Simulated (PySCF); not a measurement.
Stepwise substitution at one centre (Sn SiH3-C2H5). Gas-phase values, no solvent. One relaxed conformer stands for each flexible species; it need not be the lowest. Strings in code marks are SMILES.

All values below come from B3LYP-D3(BJ)/def2-TZVP // PBE0-D3(BJ)/def2-SVP (PySCF). All candidates: neutral, multiplicity 1. B3LYP has the VWN-RPA correlation part, as in Gaussian. Delta-SCF ions had no search for a lower state. 

```yaml
HOMO–LUMO gap: 6.66 eV
HOMO: -7.02 eV
vertical ionisation energy (Delta-SCF): 8.76 eV
```

Question: Name which member has these values.
(A) `[SiH3][Sn]([SiH3])([SiH3])[SiH3]`
(B) `C[CH2][Sn]([SiH3])([SiH3])[CH2]C` (C–C–Sn–Si torsion 63°, Si–Sn–C–C torsion -56°)
(C) `C[CH2][Sn]([SiH3])([SiH3])[SiH3]` (C–C–Sn–Si torsion 58°)
(D) `C[CH2][Sn]([CH2]C)([CH2]C)[CH2]C`

Answer: B, `C[CH2][Sn]([SiH3])([SiH3])[CH2]C` (C–C–Sn–Si torsion 63°, Si–Sn–C–C torsion -56°). The others give `C[CH2][Sn]([CH2]C)([CH2]C)[CH2]C`: 7.13 eV, -6.82 eV, 8.50 eV; `C[CH2][Sn]([SiH3])([SiH3])[SiH3]` (C–C–Sn–Si torsion 58°): 6.59 eV, -7.21 eV, 8.91 eV; `[SiH3][Sn]([SiH3])([SiH3])[SiH3]`: 6.70 eV, -7.40 eV, 9.11 eV
